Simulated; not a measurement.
Results of a calculation; reference values are marked as such.
Kinetic energies: the exact non-interacting value of the Kohn-Sham orbitals and orbital-free approximations, in hartree. Species: Po4+ [Hg]; Mo+ [Kr] 4d5; Rg [Rn] 5f14 6d10 7s1. Level of theory: non-relativistic Kohn-Sham, LDA (Slater exchange, Perdew-Wang correlation), spin-polarised, spherical densities, point nucleus (a radial shooting solver on a logarithmic mesh with Libxc functionals). Every spin shell is full or empty, so the densities are truly spherical. Functionals are evaluated on that one density, not self-consistently.

| functional | Po4+ | Mo+ | Rg |
|---|---|---|---|
| exact | 20661.7 | 3970.15 | 40060.0 |
| Thomas-Fermi | 19725 | 3748.7 | 38400 |
| von Weizsacker | 7192.0 | 1746.5 | 12689 |
| TF + vW/9 | 20524 | 3942.8 | 39810 |
| TF + vW/5 | 21163 | 4098.0 | 40938 |
| LC94 | 20668 | 3972.8 | 40076 |
| APBEK | 20673 | 3975.4 | 40080 |
| revAPBEK | 20700 | 3983.1 | 40127 |
| Perdew 92 | 20525 | 3943.2 | 39813 |
| Thakkar | 20499 | 3949.8 | 39715 |
| Pearson | 20493 | 3931.4 | 39762 |
| LKT | 23889 | 4784.1 | 45695 |
| PG1 | 23176 | 4611.5 | 44438 |
| DePristo-Kress | 20622 | 3967.3 | 39980 |
| Ernzerhof | 20566 | 3955.1 | 39880 |

Timing: 3 timed runs behind this needed 0.27 to 0.52 s of wall time each, on one thread (processor not recorded).
